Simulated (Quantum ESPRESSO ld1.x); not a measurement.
Results of a calculation; reference values are marked as such.
All-electron atom: the mendelevium ion Md33+ in [Xe] 4f14 (the NIST ground configuration).

Code: ld1.x of Quantum ESPRESSO 7.5. Model: Dirac Kohn-Sham, relativistic LDA (MacDonald-Vosko exchange, VWN5 correlation), spin-unpolarised, spherical densities, point nucleus.

Energy parts (eV):
part                    energy
total                  -959458
kinetic                1251316
electron-nucleus      -2479221
Hartree                 279723
exchange-correlation    -11276

Orbitals (lengths in bohr, moments of r in powers of bohr; <r^-3> diverges for s and p1/2):
1s1/2: occ. 2; eigenvalue (eV) -146039.067; <r^4> 1.185e-07
2s1/2: occ. 2; eigenvalue (eV) -29138.864; <r^4> 0.00001526
2p1/2: occ. 2; eigenvalue (eV) -28195.572; <r^4> 8.488e-06
2p3/2: occ. 4; eigenvalue (eV) -22132.837; <r^-3> 49300; <r^4> 0.00001902
3s1/2: occ. 2; eigenvalue (eV) -8313.426; <r^4> 0.0005391
3p1/2: occ. 2; eigenvalue (eV) -7891.112; <r^4> 0.0004495
3p3/2: occ. 4; eigenvalue (eV) -6453.411; <r^-3> 12800; <r^4> 0.0008052
3d3/2: occ. 4; eigenvalue (eV) -5822.468; <r^-3> 2309; <r^4> 0.0004942
3d5/2: occ. 6; eigenvalue (eV) -5546.516; <r^-3> 1676; <r^4> 0.0005797
4s1/2: occ. 2; eigenvalue (eV) -2932.749; <r^4> 0.01019
4p1/2: occ. 2; eigenvalue (eV) -2738.007; <r^4> 0.01009
4p3/2: occ. 4; eigenvalue (eV) -2337.973; <r^-3> 3637; <r^4> 0.01667
4d3/2: occ. 4; eigenvalue (eV) -2039.660; <r^-3> 632.7; <r^4> 0.01616
4d5/2: occ. 6; eigenvalue (eV) -1967.810; <r^-3> 446.1; <r^4> 0.01837
4f5/2: occ. 6; eigenvalue (eV) -1574.347; <r^-3> 118.4; <r^4> 0.01568
4f7/2: occ. 8; eigenvalue (eV) -1553.692; <r^-3> 109.5; <r^4> 0.01662
5s1/2: occ. 2; eigenvalue (eV) -1357.678; <r^4> 0.1288
5p1/2: occ. 2; eigenvalue (eV) -1272.315; <r^4> 0.1396
5p3/2: occ. 4; eigenvalue (eV) -1144.716; <r^-3> 1202; <r^4> 0.2073

The highest occupied level is 5p3/2 at -1144.7 eV. The density falls to 0.001 e/bohr^3 at r = 1.33 bohr. Summed over all electrons, <r^2> = 6.398 bohr^2, which gives a Langevin (diamagnetic) susceptibility term of -5.07 x 10^-6 cm^3/mol. For comparison, the ionisation energy in NIST's Atomic Spectra Database is 1160 eV (theoretical). In exact Kohn-Sham theory the highest level is minus the ionisation energy, but local and semilocal functionals leave it too shallow, through self-interaction and a potential that decays too fast; potentials with the right tail come closer.

The run behind this took 0.8 s of wall time on one thread of Intel Xeon at 2.6 GHz. The host was shared with other jobs.
